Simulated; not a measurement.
The numbers below are computed, except where a source is named.
All-electron atom: Be+ in [He] 2s1 (the NIST ground configuration).

Level of theory: non-relativistic Kohn-Sham, LDA (Slater exchange, Perdew-Wang correlation), spin-polarised, spherical densities, point nucleus; open shells are filled with parallel spins first (a radial shooting solver on a logarithmic mesh with Libxc functionals).

Energy parts (eV):
| part | energy |
|---|---|
| total | -384.080 |
| kinetic | 381.035 |
| electron-nucleus | -859.460 |
| Hartree | 157.350 |
| exchange-correlation | -63.005 |

Orbitals (lengths in bohr, moments of r in powers of bohr; r(90%) holds 90 % of the orbital's charge):
| orbital | occ. | eigenvalue (eV) | <r> | r(90%) |
|---|---|---|---|---|
| 1s up | 1 | -116.4573 | 0.4241 | 0.765 |
| 1s down | 1 | -115.9606 | 0.4234 | 0.763 |
| 2s up | 1 | -14.2989 | 2.265 | 3.50 |
| 2s down | 0 | -11.9454 | 2.376 | 3.74 |
| 2p up | 0 | -10.4194 | 2.332 | 3.78 |
| 2p down | 0 | -8.2818 | 2.520 | 4.18 |
| 3s up | 0 | -3.6610 | 6.134 | 9.06 |
| 3s down | 0 | -3.3080 | 6.615 | 9.77 |

The highest occupied level is 2s up at -14.299 eV. Summed over all electrons, <r^2> = 6.517 bohr^2, which gives a Langevin (diamagnetic) susceptibility term of -5.16 x 10^-6 cm^3/mol. For comparison, the ionisation energy in NIST's Atomic Spectra Database is 18.211 eV (measured). In exact Kohn-Sham theory the highest level is minus the ionisation energy, but local and semilocal functionals leave it too shallow, through self-interaction and a potential that decays too fast; potentials with the right tail come closer.

The calculation behind this took 0.06 s on one thread (processor not recorded).
